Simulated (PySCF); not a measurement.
Isomers of C7H10O, from PySCF 2.14.0, PBE0-D3(BJ)/def2-SVP geometry optimisation, gas phase. One conformer each, no zero-point energy, no frequencies.

Task: Which isomer lies lowest at this level?
A. `[O:1]=[CH:2][C@@:3]12[CH2:4][CH2:5][CH2:6][C@@H:7]1[CH2:8]2` with O1–C2–C3–C4 0°, C2–C3–C4–C5 157°, C3–C4–C5–C6 -29°, C4–C5–C6–C7 31°, C5–C6–C7–C8 45°: A = 3805, B = 1720, C = 1445 MHz, dipole 3.09 D
B. `[CH3:1][O:2][C:3]1=[CH:4][CH2:5][CH2:6][CH:7]=[CH:8]1` with C1–O2–C3–C4 -1°, C3–C4–C5–C6 32°, C4–C5–C6–C7 -44°, C5–C6–C7–C8 31°, O2–C3–C8–C7 167° (2-methoxy-1,3-cyclohexadiene): A = 4522, B = 1497, C = 1169 MHz, dipole 0.94 D
C. `[O:1]=[C:2]([CH:3]1[CH2:4][CH2:5]1)[CH:6]1[CH2:7][CH2:8]1` with O1–C2–C3–C4 31°, O1–C2–C6–C7 -35°: A = 5637, B = 1188, C = 1156 MHz, dipole 2.56 D
D. `[CH2:1]=[CH:2]/[CH:3]=[C:4]1\[CH2:5][C@H:6]1[CH2:7][OH:8]` with C1–C2–C3–C4 179°, C5–C6–C7–O8 -74°, C6–C7–O8–H -59°: A = 7242, B = 797.8, C = 758.1 MHz, dipole 1.45 D

Result: A. That is `O=C[C@@]12CCC[C@@H]1C2`, 14.1 kcal/mol below the next.

| SMILES | mapped SMILES | E (Eh) | relative (kcal/mol) | relative (kJ/mol) | dipole (D) |
| --- | --- | --- | --- | --- | --- |
| O=C[C@@]12CCC[C@@H]1C2 | [O:1]=[CH:2][C@@:3]12[CH2:4][CH2:5][CH2:6][C@@H:7]1[CH2:8]2 | -347.32247 | 0.0 | 0.0 | 3.09 |
| COC1=CCCC=C1 | [CH3:1][O:2][C:3]1=[CH:4][CH2:5][CH2:6][CH:7]=[CH:8]1 | -347.29996 | 14.1 | 59.1 | 0.94 |
| O=C(C1CC1)C1CC1 | [O:1]=[C:2]([CH:3]1[CH2:4][CH2:5]1)[CH:6]1[CH2:7][CH2:8]1 | -347.29460 | 17.5 | 73.2 | 2.56 |
| C=C/C=C1\C[C@H]1CO | [CH2:1]=[CH:2]/[CH:3]=[C:4]1\[CH2:5][C@H:6]1[CH2:7][OH:8] | -347.24613 | 47.9 | 200.4 | 1.45 |

As drawn, the lowest has a C=O bond and a quaternary carbon, which the highest lacks; the highest has an O–H bond and a C=C bond outside aromatic rings, which the lowest lacks.

Time and hardware: 4 timed runs behind this (PBE0-D3(BJ)/def2-SVP geometry optimisation; inputs of 18 atoms) took 36 to 71 s of wall time each, on one thread of Arm Neoverse V1 or Arm Neoverse V2 (where recorded). Some hosts were shared with other jobs, which can slow a run.
